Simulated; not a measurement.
A set of 12 reactions (group exchange), with CCSD(T)/CBS values in kJ/mol:

```tsv
reaction	ΔE
`FC1=C[SiH2][SiH2]1` + CH₄ → `CC1=C[SiH2][SiH2]1` + H–F	-34.3
`[CH3][AlH]/[CH]=C/I` + `BC=C` → `B[C](=C)[AlH][CH3]` + `C=CI`	19.1
`C[O][Mg][CH3]` + `CCCC(C(C)=O)C(C)=O` → `C[CH2][Mg][O]C` + `CCC(C(C)=O)C(C)=O`	23.8
`C[Si@@H](Cl)S[Si@@H](F)Cl` + `F[SiH2]Cl` → `F[Si@H](Cl)[Si@@H](F)Cl` + `C[SiH](S)Cl`	92.3
`C#CC#N` + `CC1=CC1` → `C#CC1C=C1C` + `C#N`	-6.3
`[OH][SnH2][SH]` + SiH₄ → `[SiH3][SnH2][SH]` + H₂O	-5.3
`N#C[CH2][AlH2]` + `[F][GeH3]` → `[F][GeH2][AlH2]` + `CC#N`	-17.2
`FC1[SiH2]C1=S` + CH₄ → `CC1[SiH2]C1=S` + H–F	-71.6
`CC[N]([GeH3])[SiH2]Cl` + `F[SiH2]F` → `F[SiH](F)[GeH3]` + `CCN[SiH2]Cl`	7.2
`N[Si](N)(F)CF` + CH₄ → `CC[Si](N)(N)F` + H–F	-59.7
`O=C([SiH3])BO` + `C=COCO` → `OBCO` + `C=COC(=O)[SiH3]`	-79.1
`[CH3][SnH]([CH3])[OH]` + `C=NC(=C)F` → `C=[N][SnH]([CH3])[OH]` + `C=C(C)F`	-11.0
```

Computed with an electronic-structure code on PBE0-D4/def2-TZVP structures; ΔE is electronic, products minus reactants. CCSD(T)/CBS adds triple-zeta CCSD(T) − MP2 to the extrapolated MP2 energy (def2 sets, frozen cores). This one scheme is used for every species. DFT in def2-TZVPP. B3LYP here is the variant with VWN-RPA as its local correlation; programs differ in this. Elements past krypton have def2 core potentials. For Ge, I, Mg, Sn outer-core shells are correlated without core-valence functions, which leaves a few kJ/mol of doubt a bond. Scalar relativity is left out up to krypton. One conformer a species, not always the lowest.

(1) Give the mean, mean absolute and largest difference (level minus CCSD(T)/CBS, kJ/mol) for: PBE-D4, r2SCAN-D4, B3LYP-D4, ωB97X-V, ωB97M-V, B2PLYP, HF/def2-TZVPP, MP2/def2-TZVPP, SCS-MP2/def2-TZVPP, CCSD(T)/def2-TZVPP, HF/def2-QZVPP, MP2/def2-QZVPP, HF/CBS(def2), MP2/CBS(def2). (An estimate is asked.)

The largest T1 diagnostic in the set is 0.017, for `FC1[SiH2]C1=S` (customary mark 0.02).

CCSD(T)/CBS is a level of theory with its own doubt, and the functionals carry their triple-zeta basis error, so these figures describe this set and don't rank the functionals.

Answers

(1) The program gave:
```
             level  mean  mean absolute  largest
            PBE-D4   2.3           11.5     22.6
         r2SCAN-D4   5.6           10.1     23.0
          B3LYP-D4   4.4            8.2     21.0
           ωB97X-V   3.2            6.2     16.9
           ωB97M-V   3.4            5.3     14.9
            B2PLYP   4.5            7.7     16.9
     HF/def2-TZVPP   4.5            8.8     25.8
    MP2/def2-TZVPP   1.5            5.7     13.3
SCS-MP2/def2-TZVPP   3.4            4.1     12.8
CCSD(T)/def2-TZVPP   1.9            2.3      4.5
     HF/def2-QZVPP   4.6            8.9     25.7
    MP2/def2-QZVPP   0.5            6.0     11.2
      HF/CBS(def2)   4.6            8.9     25.7
     MP2/CBS(def2)  -0.4            6.1     11.9
```

Wall times of runs on species here (2 to 24 atoms): PBE-D4/def2-TZVPP single point (44 runs), 0.2 to 15 s each on 2 to 5 threads, plus one NVIDIA H100 GPU for 5 of the runs; B97M-V/def2-TZVPP single point (32 runs), 0.45 to 25 s each on 2 to 5 threads, plus one NVIDIA H100 GPU for 3 of the runs; wB97M-V/def2-TZVPP single point (44 runs), 0.55 to 85 s each on 2 to 5 threads, plus one NVIDIA H100 GPU for 5 of the runs; PBE0-D4/def2-TZVP vibrational analysis (30 runs), 0.8 s to 8.4 min each on 2 to 4 threads, plus one NVIDIA H100 GPU for one of the runs. They ran on various AMD EPYC, Arm Neoverse and Intel Xeon processors (where recorded). Some hosts and some GPUs were shared, and the program was a development build.
